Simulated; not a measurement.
Born–Oppenheimer molecular dynamics of BrH5OSi (8 atoms, charge 0, multiplicity 1). It starts at the highest image of a converged band, a first-order saddle point between two minima.

Level of theory: RKS PBE-D4/def2-SVP.

```
ensemble                      : NVE (velocity Verlet)
time step                     : 0.5 fs
steps asked                   : 200
starting velocities drawn for : 300 K
seed                          : 4695
```

First frame:

```xyz
8
Properties=species:S:1:pos:R:3
Si 0.120 0.556 -0.186
H 0.471 -0.751 -1.352
H 1.273 1.199 -0.905
H -1.163 1.129 -0.685
O 0.680 0.589 1.374
H -0.104 -1.186 -0.822
Br -1.381 -1.574 0.625
H 0.106 0.038 1.951
```

Problem. What does the run give?

Solution. The run went to its last step.

```yaml
steps_done: 200
time_covered: 100 fs
mean_temperature_over_the_second_half: 1394 K
spread_of_the_potential_energy_over_the_second_half: 4.5 meV per atom
mean_potential_energy_of_the_second_half_above_the_start: -106.0 meV per atom
```

The conserved energy stayed within 0.11 meV per atom of its start (net change 0.034 meV per atom), so the integration is sound. The system heated up, since it started high on the potential surface and ran downhill. A run of 0.1 ps of so small a system gives no equilibrium averages. The orbitals stay closed-shell, which can raise the energy where a bond breaks towards radicals; this wasn't checked here.

Problem. What happens to the structure?

Solution. The step under study would form Si1–Br7, H2–H6 and break Si1–H2, H6–Br7. These pairs go: Si1–Br7 2.73 → 4.79 Å, H2–H6 0.89 → 6.62 Å, Si1–H2 1.79 → 1.49 Å, H6–Br7 1.97 → 1.41 Å. In the last frame they stand as before the step (other bonds may differ from the relaxed reactants and products). It ends as BrH + H4OSi. Pairs count as bonded within 1.25 times the sum of covalent radii (0.12 Å more for H–H). Another seed would give other details.

Problem. How do temperature and energy run in time?

Solution. 
```tsv
time (fs)	T (K)	potential energy less start (eV)	conserved less start (meV/atom)
0.0	300	0.000	0.00
5.0	219	0.063	0.04
10.0	224	0.059	0.05
15.0	456	-0.121	0.05
20.0	711	-0.318	0.08
25.0	905	-0.468	0.08
30.0	1058	-0.587	0.03
35.0	1205	-0.702	0.01
40.0	1324	-0.794	0.01
45.0	1360	-0.822	0.01
50.0	1367	-0.828	0.01
55.0	1416	-0.866	0.00
60.0	1419	-0.868	0.07
65.0	1421	-0.868	0.10
70.0	1434	-0.879	0.06
75.0	1376	-0.834	0.03
80.0	1318	-0.789	0.05
85.0	1388	-0.844	0.03
90.0	1440	-0.884	0.00
95.0	1408	-0.859	-0.01
100.0	1334	-0.802	0.03
```

Run time: 4.1 min on 2 threads of Arm Neoverse V2, with other jobs on the host, peak memory 0.12 GiB.
